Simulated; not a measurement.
Series TiX3: binding per atom (eV) at several levels, gas phase, relaxed structures. Binding counts from free atoms in the multiplicity of their measured ground term, without zero-point energy. A dash marks a value that wasn't run or was left out as unsound. The structures are stationary points that may keep the symmetry of their start. Correlated methods freeze inner cores and use unrestricted references for open shells.

| species | state | geometry | B3LYP-D4/def2-TZVP | PBE0-D4/def2-TZVP | PBE0-D4/def2-TZVPD | BHLYP-D4/def2-TZVP | MP2/def2-TZVP |
| --- | --- | --- | --- | --- | --- | --- | --- |
| TiBr3 | doublet | PBE-D4/def2-SVP | 3.08 | 3.16 | – | – | 3.14 |
| TiF3 | doublet | PBE-D4/def2-TZVP | 4.68 | 4.65 | 4.66 | 4.26 | 4.80 |
| TiMe3 (C3H9Ti) | doublet | PBE-D4/def2-SVP | 3.70 | 3.70 | 3.70 | 3.57 | 3.55 |

Estimate the column for r2SCAN0-D4/def2-TZVP.

TiBr3 3.13; TiF3 4.53; TiMe3 (C3H9Ti) 3.66.

Timing: 25 timed runs behind this (inputs of 4 to 13 atoms) took 1.2 to 27 s of wall time each (median 7.5 s), on 4 threads of Arm Neoverse V1. The hosts were shared, so the times are rough. The program was a development build.
